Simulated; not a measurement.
`OCC[SiH2]O` + `F[SiH](Cl)[SiH2][SiH3]` → `OCC[SiH2]Cl` + `O[SiH](F)[SiH2][SiH3]`  (redistribution)

Calculated with an electronic-structure code (gas phase, PBE0-D4/def2-TZVP geometries, no zero-point term in ΔE). CBS: MP2 limit from def2 TZ/QZ plus the TZ coupled-cluster correction, frozen cores. Functionals use def2-TZVPP. B3LYP here is the variant with VWN-RPA as its local correlation; programs differ in this. Each species was taken in one conformer, which may not be the lowest.

Problem. Is it downhill or uphill in electronic energy at CCSD(T)/CBS, and by how much? (Estimate.)

Solution. The calculation gave: Nearly level: ΔE = -0.02 eV.

Problem. What do these levels give: PBE-D4, r2SCAN-D4, B3LYP-D4, ωB97X-V, B3LYP, MP2/def2-TZVPP, CCSD/def2-TZVPP, CCSD(T)/def2-TZVPP, HF/def2-QZVPP, MP2/def2-QZVPP, HF/CBS(def2), MP2/CBS(def2)? (An estimate is asked.)

Solution. The calculation gave: PBE-D4 -0.03, r2SCAN-D4 -0.02, B3LYP-D4 -0.01, ωB97X-V -0.01, B3LYP -0.03, MP2/def2-TZVPP -0.01, CCSD/def2-TZVPP -0.02, CCSD(T)/def2-TZVPP -0.01, HF/def2-QZVPP -0.05, MP2/def2-QZVPP -0.01, HF/CBS(def2) -0.05, MP2/CBS(def2) -0.01 eV.

Largest T1 diagnostic among the species: 0.013.

Wall-clock times of runs on species here (11 to 13 atoms): PBE-D4/def2-TZVPP single point (4 runs), 2.6 to 3.1 s each; CCSD(T)/def2-TZVPP single point (4 runs), 2 to 3.7 min each. They ran on 4 threads of various Arm Neoverse and Intel Xeon processors. The hosts were shared, and the program was a development build.
